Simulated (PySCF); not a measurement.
**Telling isomers of C$_{4}$H$_{9}$F$_{3}$N$_{2}$Si apart by NMR**

PySCF 2.14 calculation with coordinates at the GFN2-xTB level and GIAO PBE0/pcSseg-1 shieldings; isolated molecule, rapidly exchanging positions averaged, single conformer, non-relativistic.

References, each an isolated molecule treated in the same way: ¹H (31.72 ppm), ¹³C (186.93 ppm) against TMS. Splittings of carbon signals by F and P are missing where no couplings were computed. Where no couplings were computed, multiplicities follow the n + 1 count of equivalent neighbours, and m marks all less simple cases (inequivalent or close neighbours, rings, F or P nearby). Shifts are as computed. Against solution values, carbons near 30 ppm lie about +3 ppm off and those near 130 ppm about +5 ppm. Of 1211 compounds with measured shifts, 218 miss one by over three times the rms of a fit or turn the order of signals round; such compounds aren't used in these exercises. OH and NH positions are gas-phase values without hydrogen bonding to other molecules.

(1) Tabulate the signals of `C/C=N/N([SiH3])CC(F)(F)F`, `C/C(=C\C(F)(F)F)[SiH](N)N`, `CC/C(=N/[SiH2]N)C(F)(F)F` and their relative energies.

(2) What is the quickest way to tell C/C(=C\C(F)(F)F)[SiH](N)N from CC/C(=N/[SiH2]N)C(F)(F)F?

(3) What is the quickest way to tell C/C=N/N([SiH3])CC(F)(F)F from CC/C(=N/[SiH2]N)C(F)(F)F?

(4) What is the quickest way to tell C/C=N/N([SiH3])CC(F)(F)F from C/C(=C\C(F)(F)F)[SiH](N)N?

Results:

(1) 
| SMILES | carbon types | δC | δH | E rel. (kcal/mol) |
| --- | --- | --- | --- | --- |
| C/C=N/N([SiH3])CC(F)(F)F | 1×C 1×CH 1×CH2 1×CH3 | 136.0, 134.6, 63.4, 23.3 | 6.93 (q, 1H), 4.65 (s, 3H), 3.89 (m, 2H), 2.12 (d, 3H) | 49.3 |
| C/C(=C\C(F)(F)F)[SiH](N)N | 2×C 1×CH 1×CH3 | 167.0, 134.2, 133.0, 22.1 | 6.39 (m, 1H), 5.12 (s, 1H), 2.16 (s, 3H), 0.38 (br s, 4H) | 0.0 |
| CC/C(=N/[SiH2]N)C(F)(F)F | 2×C 1×CH2 1×CH3 | 174.0, 125.1, 34.7, 10.5 | 5.43 (s, 2H), 2.64 (q, 2H), 1.13 (t, 3H), 0.40 (br s, 2H) | 12.6 |

Energies are electronic energies at PBE0/pcSseg-1 on these geometries, without zero-point or thermal terms, each for the one conformer computed, which needn't be the lowest.

(2) Both give the same number of carbon signals, but DEPT or the intensities differ. The first has an alkene CH at 134.2 ppm, the second an sp3 CH2 at 34.7 ppm. Their most deshielded carbons lie at 167.0 and 174.0 ppm. In the proton spectra the most deshielded non-exchanging signals are 6.39 (m, 1H) and 5.43 (s, 2H).

(3) Both give the same number of carbon signals, but DEPT or the intensities differ. The first has a C=N carbon (CH) at 136.0 ppm, the second a C=N carbon (C) at 174.0 ppm. In the proton spectra the most deshielded non-exchanging signals are 6.93 (q, 1H) and 5.43 (s, 2H).

(4) Both give the same number of carbon signals, but DEPT or the intensities differ. The first has an sp3 CH2 bonded to N at 63.4 ppm, the second a fully substituted alkene carbon (C) at 167.0 ppm. Their most deshielded carbons lie at 136.0 and 167.0 ppm. In the proton spectra the most deshielded non-exchanging signals are 6.93 (q, 1H) and 6.39 (m, 1H).

Cost: 3 timed runs behind this (PBE0/pcSseg-1 NMR shielding; inputs of 19 atoms) needed 44 to 84 s of wall time each, on one thread of Arm Neoverse N1 or Arm Neoverse V2. The hosts were shared, so the times are rough.
